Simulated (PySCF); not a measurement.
A species of formula C4H11FOSi has this rotational fingerprint, computed with PBE0/def2-SVPD in PySCF (dipole) on a GFN2-xTB geometry, gas phase:

```
Rotational constants : A = 3547, B = 1304, C = 1052 MHz
Dipole components    : |μa| = 0.93 D, |μb| = 1.10 D, |μc| = 0.45 D
Inertial defect      : -49.82 u·Å²
κ                    : -0.80
```

**Question.** Which structure is it? (One computed conformer of each.)
A. `[CH3:1][C:2]([CH3:3])([CH2:4][F:5])[O:6][SiH3:7]` with C1–C2–C4–F5 -52°, C1–C2–O6–Si7 71°
B. `[CH3:1][O:2][SiH2:3][C:4]([CH3:5])([CH3:6])[F:7]` with C1–O2–Si3–C4 178°, O2–Si3–C4–C5 168°
C. `[CH3:1][O:2][SiH2:3][CH2:4][CH2:5][CH2:6][F:7]` with C1–O2–Si3–C4 -179°, O2–Si3–C4–C5 -177°, Si3–C4–C5–C6 -178°, C4–C5–C6–F7 -178°
D. `[CH3:1][CH:2]([CH3:3])[O:4][Si@H:5]([CH3:6])[F:7]` with C1–C2–O4–Si5 159°, C2–O4–Si5–C6 177°

**Answer.** D. It is CC(C)O[Si@H](C)F, an asymmetric top, point group C1. The candidates at the same level (rigid rotor, commonest isotopes):

```
          SMILES  A (MHz)  B (MHz)  C (MHz)  μa (D)  μb (D)  μc (D)  Δ (u·Å²)  point group                        rotor
CO[SiH2]C(C)(C)F     3808     1247     1179    1.12    0.83    1.69   -109.53           C1  near-prolate asymmetric top
    CO[SiH2]CCCF    11008    613.8    594.0    2.34    0.50    0.10    -18.45      near Cs  near-prolate asymmetric top
CC(C)(CF)O[SiH3]     2560     1788     1391    1.75    0.41    0.24   -116.77           C1               asymmetric top
CC(C)O[Si@H](C)F     3547     1304     1052    0.93    1.10    0.45    -49.82           C1               asymmetric top
```

`CC(C)(CF)O[SiH3]` has B 37 % too high; `CO[SiH2]CCCF` has A 210 % too high; `CO[SiH2]C(C)(C)F` has C 12 % too high. No structure here is proved a minimum.

Run times: 4 timed runs behind this (TDDFT PBE0/def2-SVPD; inputs of 18 atoms) needed 35 to 46 s of wall time each, on one thread of Intel Xeon 6975P-C or Intel Xeon Platinum 8581C. The hosts were shared, so the times are rough.
